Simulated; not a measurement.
Task: These are the eigenvalues of the occupied orbitals of an atom or ion with whole-number occupations (eV). Method: scalar-relativistic Kohn-Sham, r2SCAN, spin-polarised, spherical densities, finite nucleus; meta-GGA in the generalised Kohn-Sham scheme; Fermi nuclear charge, rms radius of each element as measured or else 0.836 A^(1/3) + 0.57 fm; computed with a radial shooting solver on a logarithmic mesh with Libxc functionals.

1s down: -155909.1
1s up: -155909.1
2s up: -32138.19
2s down: -32138.05
2p up: -25864.34
2p down: -25864.13
3s up: -9841.294
3s down: -9832.278
3p up: -8133.373
3p down: -8123.282
3d up: -6911.301
3d down: -6903.496
4s up: -3976.877
4s down: -3964.349
4p up: -3398.948
4p down: -3387.898
4d up: -2921.133
4d down: -2909.875
4f up: -2472.865
4f down: -2458.945

Which element is it, and in what charge state? The configuration may be excited. Open shells, if any, are filled with parallel spins first.

Result: Z = 103, lawrencium, charge +47: Lr47+ in [Kr] 4d10 4f10. The list shows which subshells hold electrons but not how many an open one holds; the 1s level, -5729.6 hartree, gives Z - s = 107.0 by -(Z - s)^2/2, which with screening and relativity narrows Z to a few neighbours, and the depths of the outer levels then fix element, charge and occupations together.

The run behind this took 0.17 s on one thread (processor not recorded).
